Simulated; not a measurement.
## Calibrating B3LYP-D4/def2-TZVPP on molecular compounds of Zr

The vertical ionisation energy (cation less neutral) in eV of 6 molecular compounds of Zr: x at B3LYP-D4/def2-TZVPP, y at CCSD(T)/def2-TZVPP. Shapes, held fixed at every level: PBE0-D4/def2-TZVP. Flexible molecules stand in one conformer, not always the lowest. Programs: an electronic-structure code.

```
                                         molecule  x (eV)  y (eV)
C3H9Cl2NOZr (SMILES CC[N](C)[Zr]([OH])([Cl])[Cl])    8.64    8.78
                                         Zr(SeH)4    8.90    9.28
  C2H7ClFNSZr (SMILES C[N](C)[Zr]([F])([SH])[Cl])    9.07    9.25
                                         Zr(CH3)4    9.10    9.43
C3H8Cl3NZr (SMILES CC(C)[NH][Zr]([Cl])([Cl])[Cl])    9.32       ?
     CH4Cl3NZr (SMILES C[NH][Zr]([Cl])([Cl])[Cl])    9.56    9.71
```

Question: Fit y = c + s·x to the known rows and predict y for C3H8Cl3NZr.

Answer: 
1. Means of the 5 rows: x = 9.0540, y = 9.290.
2. Σ(Δx)² = 0.45352, Σ(Δx·Δy) = 0.431, so the slope is 0.431/0.45352 = 0.95034.
3. Intercept: 9.290 − (0.95034) × 9.0540 = 0.686. The largest residual of the fit is 0.14.
4. C3H8Cl3NZr: 0.686 + 0.95034 × 9.32 = 9.54 eV.

CCSD(T)/def2-TZVPP gives 9.50 eV, so the prediction is off by +0.04 eV, within the largest residual. Uncorrected, B3LYP-D4/def2-TZVPP misses C3H8Cl3NZr by -0.18 eV, and the other rows by 0.24 on average. The line removes about 75 % of this miss, partly by chance. Left out in turn, the other rows are missed by 0.18 eV on average, hardly better than no correction. Cations run unrestricted. For atoms past krypton def2 sets carry core potentials with scalar relativity. Relativity is left out for Se. Outer-core shells of Se, Zr are correlated, in sets that cover them unevenly.

Wall time of the runs with 9 to 17 atoms in the input: B3LYP-D4/def2-TZVPP single point (6 runs), 2.5 to 11 s each; CCSD(T)/def2-TZVPP single point (6 runs), 8.5 to 31 s each. They ran on one NVIDIA H100 GPU, with 2 to 4 threads of AMD EPYC 7R13 (where recorded). The times give a sense of scale, and aren't a controlled comparison. Some hosts and some GPUs were shared, so the times are rough. The program was a development build.
